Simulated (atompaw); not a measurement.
Scattering properties, PAW (atompaw) potential for Eu (Z = 63)

| Quantity | Value |
| --- | --- |
| Element | europium |
| Generator | atompaw 4.2.0.5 |
| Type | PAW |
| Functional | PBEsol |
| Relativity | scalar-relativistic |
| Frozen core | [Kr] 4d10 5s2 |
| Valence charge | 15 |
| Reference configuration | 4f7 5p6 5d0 6s1 6p0 (charge +1) |
| Partial waves | 6s (bound): rc 3.00 bohr; 6s channel at 1.9 Ry: rc 3.00 bohr; 5p (bound): rc 1.80 bohr; 6p (bound, empty): rc 2.40 bohr; 5d (bound, empty): rc 3.00 bohr; 5d channel at 1.3 Ry: rc 3.00 bohr; 4f (bound): rc 0.95 bohr; 4f channel at -0.1 Ry: rc 0.95 bohr |
| Local potential | bessel scheme, radius 2.95 bohr |
| Core correction | smooth core density matched at 2.90 bohr |
| Augmentation charge | besselshape compensation charge, radius 2.75 bohr; PAW radius 3.00 bohr; waves and projectors: custom rrkj gramschmidtortho |

The phase is arctan(r·u′/u) with u = r·R(r), unwrapped; energies in Ry, scanned from -4 to 5 Ry. A pole is an energy at which the radial function vanishes at the test radius. The pseudo phase is shifted by a multiple of π to meet the all-electron one at the reference energy, and phase errors are pseudo minus all-electron; the curves can meet again beyond the range given. Levels narrower than the energy grid can be missing from the lists of poles.

| channel | radius (bohr) | reference energy (Ry) | poles, all-electron | poles, pseudo | unbroken range about the reference energy with phases within 0.05 rad | phase error 1 Ry above the reference energy (rad) |
| --- | --- | --- | --- | --- | --- | --- |
| s | 3.01 | -0.63 | -3.70, 1.89 | 0.98, 1.89 | -3.4 to 1.0 | -0.006 |
| p | 3.01 | -0.39 | -2.06, 3.14 | -2.06, 3.30 | the whole range | +0.011 |
| d | 3.01 | -0.52 | 0.19 | 0.19 | the whole range | -0.000 |
| f | 3.01 | -0.66 | -0.62, 2.85 | -0.62, 3.06 | below 3.7 | +0.001 |

Phases in the f channel:

```
E (Ry)  all-electron  pseudo
 -4.00         1.409   1.409
 -3.76         1.404   1.404
 -3.52         1.399   1.399
 -3.28         1.393   1.393
 -3.04         1.386   1.387
 -2.80         1.379   1.379
 -2.56         1.371   1.371
 -2.32         1.362   1.362
 -2.08         1.351   1.351
 -1.84         1.338   1.338
 -1.60         1.322   1.322
 -1.36         1.301   1.302
 -1.12         1.271   1.271
 -0.88         1.204   1.204
 -0.64        -1.458  -1.458
 -0.40        -1.850  -1.850
 -0.16        -1.924  -1.924
  0.08        -2.000  -2.000
  0.32        -2.106  -2.105
  0.56        -2.282  -2.279
  0.80        -2.620  -2.609
  1.04        -3.245  -3.215
  1.28        -3.886  -3.850
  1.52        -4.239  -4.211
  1.76        -4.421  -4.397
  2.00        -4.528  -4.506
  2.24        -4.599  -4.578
  2.48        -4.652  -4.629
  2.72        -4.693  -4.669
  2.96        -4.729  -4.701
  3.20        -4.761  -4.729
  3.44        -4.793  -4.754
  3.68        -4.827  -4.778
  3.92        -4.866  -4.802
  4.16        -4.914  -4.827
  4.40        -4.979  -4.854
  4.64        -5.081  -4.886
  4.88        -5.266  -4.923
```

The atompaw run behind this took 20 s of wall time on one thread (processor not recorded).
